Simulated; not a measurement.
Input:
A basis named .json is the Basis Set Exchange file of that set.

Input:
```yaml
crystal:
  periodic: [false, false, false]
  atoms:
    - {symbol: C, position_ang: [-1.90210376, -0.12868891, -0.09716108]}
    - {symbol: C, position_ang: [-0.64421110, -0.16066583, -0.01285043]}
    - {symbol: C, position_ang: [0.62481021, 0.10996871, 0.02031917]}
    - {symbol: O, position_ang: [1.78485631, 0.23330429, 0.07189210]}
    - {symbol: H, position_ang: [-2.74982253, -0.79011814, -0.03698276]}
basis:
  gaussian:
    orbitals: cc-pVTZ
    fitting: {mean_field: def2-universal-jkfit, correlation: cc-pVTZ-RIFIT.json}
magnetization: {spin_polarized: true, initial_magnetization: 1}
correlation: {method: mp2, electrons: outside_noble_gas}
```

Question: Which total energy does the run end on?

Answer: -189.61804 Eh (RI-MP2/cc-pVTZ). The basis has 134 functions.

It need not be the lowest isomer of its formula.

The determinant is spin-contaminated: <S^2> is 1.12 against 0.75 for a pure state.
